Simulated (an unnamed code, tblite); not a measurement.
Forces on Mo(CH)Cl3 (CHCl₃Mo) at its PBE0-D4/def2-SVP geometry. Charge 0, multiplicity 1.

In the def2 sets Mo takes a core potential; there is no spin–orbit coupling. The xTB rows come from tblite. The restricted singlet is unstable towards broken spin symmetry in Hartree–Fock (as tested in another run); at r2SCAN-D4/def2-TZVP this wasn't settled.

GFN1-xTB (tblite), largest force 10.07 eV/Å:

```xyz
6
positions Å, forces eV/Å
Mo   -0.201    0.075   -0.432   -3.977    1.482   -8.535
C     0.507   -0.189    1.088    4.202   -1.566    9.020
H     0.964   -0.359    2.068   -0.115    0.043   -0.248
Cl    1.046   -1.189   -1.826   -0.506    0.444    0.214
Cl    0.010    2.302   -0.738   -0.175   -0.673   -0.133
Cl   -2.325   -0.640   -0.160    0.571    0.269   -0.318
```

GFN2-xTB (tblite), largest force 9.45 eV/Å:

```
Mo -3.680 1.371 -7.898
C 3.943 -1.469 8.463
H -0.239 0.089 -0.513
Cl -0.428 0.388 0.245
Cl -0.132 -0.611 -0.066
Cl 0.536 0.231 -0.231
```

r2SCAN-D4/def2-TZVP (unnamed code), largest force 0.82 eV/Å:

```
Mo -0.244 0.090 -0.522
C 0.341 -0.126 0.732
H -0.123 0.046 -0.265
Cl -0.085 0.083 0.077
Cl -0.019 -0.141 0.008
Cl 0.130 0.048 -0.030
```

Wall times with 6 atoms in the input: r2SCAN-D4/def2-TZVP single point in the unnamed code, 4.6 s on 4 threads, on Arm Neoverse V2. The hosts were shared with other jobs. The unnamed code was a development build.
